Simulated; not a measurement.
Values are calculated unless marked as measured or tabulated.
Spin polarisation of the 5f7 shell in Am+. Start: [Rn] 5f(up 3.5, down 3.5) 7s(up 0.5, down 0.5); electrons of 5f are moved from spin down to spin up, other shells keep equal spins. Code: a radial shooting solver on a logarithmic mesh with Libxc functionals. Model: scalar-relativistic Kohn-Sham, SCAN, spin-polarised, spherical densities, finite nucleus; meta-GGA in the generalised Kohn-Sham scheme; Fermi nuclear charge, rms radius of each element as measured or else 0.836 A^(1/3) + 0.57 fm.

moment (Bohr magnetons)  E - E(0) (eV)  e(5f up) (eV)  e(5f down) (eV)  7s down minus up (eV)  6p down minus up (eV)  6s down minus up (eV)
0                                0.000         -8.784           -8.784                  0.000                  0.000                 0.000
1                               -0.134         -9.039           -8.503                  0.032                  0.395                  0.326
2                               -0.538         -9.271           -8.187                  0.079                  0.762                  0.633
3                               -1.223         -9.483           -7.818                  0.171                  1.052                  0.880

At moment 3 the spin-polarisation energy is -1.223 eV and the 5f exchange splitting 1.666 eV, that is 0.555 eV per Bohr magneton; E = -I m^2/4 would give I = 0.544 eV.

Time and hardware: 4 timed runs behind this needed 0.35 to 0.37 s of wall time each, on one thread (processor not recorded).
